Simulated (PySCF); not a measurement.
H₆InP, neutral, multiplicity 1. Atoms are numbered in the order given.

```xyz
8

In     0.0000     0.0000     0.7537
H      1.4981     0.8649     0.9024
H     -1.4981     0.8649     0.9024
H      0.0000    -1.7298     0.9024
P      0.0000     0.0000    -2.0855
H      1.0599    -0.6119    -2.7855
H      0.0000     1.2239    -2.7855
H     -1.0599    -0.6119    -2.7855
```

Coordinates come from a B3LYP-D3(BJ)/def2-TZVP optimisation. The def2 effective core potentials stand for the cores of In; spin–orbit coupling is left out.

These are TDDFT-ωB97X/def2-SVPD (PySCF) values and carry that method's errors.

Vertical excitations; the highest root listed may be one member of a degenerate set. Gas-phase values at a fixed geometry. State labels are in the subgroup Cs.

```json
[
 {"state": "S1", "symmetry": "A'", "energy (eV)": "6.29", "λ (nm)": "197", "f": "0.000", "main pairs": "HOMO−1→LUMO (degenerate set)"},
 {"state": "S2", "symmetry": "A\"", "energy (eV)": "6.29", "λ (nm)": "197", "f": "0.000", "main pairs": "HOMO→LUMO (degenerate set)"},
 {"state": "S3", "symmetry": "A\"", "energy (eV)": "7.33", "λ (nm)": "169", "f": "0.203", "main pairs": "HOMO→LUMO+1 (degenerate set)"},
 {"state": "S4", "symmetry": "A'", "energy (eV)": "7.33", "λ (nm)": "169", "f": "0.203", "main pairs": "HOMO−1→LUMO+1 (degenerate set)"},
 {"state": "S5", "symmetry": "A\"", "energy (eV)": "7.59", "λ (nm)": "163", "f": "0.000", "main pairs": "HOMO→LUMO+5 28 %, HOMO−1→LUMO+6 28 %, HOMO→LUMO+3 21 %, HOMO−1→LUMO+2 21 %"},
 {"state": "S6", "symmetry": "A'", "energy (eV)": "7.66", "λ (nm)": "162", "f": "0.088", "main pairs": "HOMO−2→LUMO 51 %, HOMO→LUMO+2 21 %, HOMO−1→LUMO+3 21 %"},
 {"state": "S7", "symmetry": "A\"", "energy (eV)": "7.69", "λ (nm)": "161", "f": "0.012", "main pairs": "HOMO−2→LUMO+2 (degenerate set)"},
 {"state": "S8", "symmetry": "A'", "energy (eV)": "7.69", "λ (nm)": "161", "f": "0.012", "main pairs": "HOMO−2→LUMO+3 (degenerate set)"},
 {"state": "S9", "symmetry": "A'", "energy (eV)": "7.81", "λ (nm)": "159", "f": "0.106", "main pairs": "HOMO→LUMO+2, HOMO−1→LUMO+3, HOMO−1→LUMO+1 (degenerate set)"},
 {"state": "S10", "symmetry": "A\"", "energy (eV)": "7.81", "λ (nm)": "159", "f": "0.106", "main pairs": "HOMO−1→LUMO+2, HOMO→LUMO+3, HOMO→LUMO+1 (degenerate set)"},
 {"state": "T1", "symmetry": "A'", "energy (eV)": "5.98", "λ (nm)": "207", "f": "0", "main pairs": "HOMO−1→LUMO (degenerate set)"},
 {"state": "T2", "symmetry": "A\"", "energy (eV)": "5.98", "λ (nm)": "207", "f": "0", "main pairs": "HOMO→LUMO (degenerate set)"},
 {"state": "T3", "symmetry": "A\"", "energy (eV)": "6.56", "λ (nm)": "189", "f": "0", "main pairs": "HOMO−2→LUMO+2 (degenerate set)"},
 {"state": "T4", "symmetry": "A'", "energy (eV)": "6.56", "λ (nm)": "189", "f": "0", "main pairs": "HOMO−2→LUMO+3 (degenerate set)"}
]
```
Triplets are in the Tamm–Dancoff approximation, which puts them higher than full response would, so one can lie above its singlet here.
